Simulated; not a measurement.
Consider the substitution at a C–C bond: `CC(=O)/C=C(\O)C(C)C` + `[OH][Ga]([Br])[O][SiH3]` → `CC(C)[O][Ga]([Br])[O][SiH3]` + `CC(=O)/C=C\O`.

Gas-phase electronic energies from the program, PBE0-D4/def2-TZVP geometries. CCSD(T)/CBS adds triple-zeta CCSD(T) − MP2 to the extrapolated MP2 energy (def2 sets, frozen cores). Double bonds are as drawn, so ΔE can hold a change between cis and trans. DFT in def2-TZVPP. HSE06 is defined as in plane-wave codes. For Br, Ga outer-core shells are correlated without core-valence functions, which leaves a few kJ/mol of doubt a bond. Scalar relativity is left out up to krypton. One conformer a species, not always the lowest.

| species | HSE06 energy (Eh) |
| --- | --- |
| `CC(=O)/C=C(\O)C(C)C` | -424.08125 |
| `[OH][Ga]([Br])[O][SiH3]` | -4940.74728 |
| `CC(C)[O][Ga]([Br])[O][SiH3]` | -5058.56499 |
| `CC(=O)/C=C\O` | -306.24087 |

(1) Work out ΔE.

Largest T1 diagnostic among the species: 0.017.

## Answers

(1) ΔE = (-5058.56499) + (-306.24087) − (-424.08125) − (-4940.74728) = 0.02267 Eh = +0.62 eV. CCSD(T)/CBS gives +0.61 eV.

From BLYP to BHLYP (50 % exact exchange), in def2-TZVPP and without D4, ΔE moves by +0.07 eV. At CCSD(T), def2-SVP lies −0.06 eV from the extrapolated value and def2-TZVPP −0.01 eV. In def2-TZVPP, CCSD(T) changes the Hartree–Fock value by +0.09 eV (the triples alone add +0.01 eV) and MP2 changes it by +0.17 eV.

Wall-clock times of runs on species here (9 to 21 atoms): CCSD(T)/def2-SVP single point (4 runs), 1.6 to 7 s each on 2 to 4 threads, plus one NVIDIA H100 GPU for 3 of the runs; PBE0-D4/def2-TZVP vibrational analysis (2 runs), 56 to 68 s each on 2 to 4 threads, plus one NVIDIA H100 GPU for one of the runs. They ran on AMD EPYC 7R13 or AMD EPYC 9R45 (where recorded). Some hosts and some GPUs were shared with other jobs. The program was a development build.
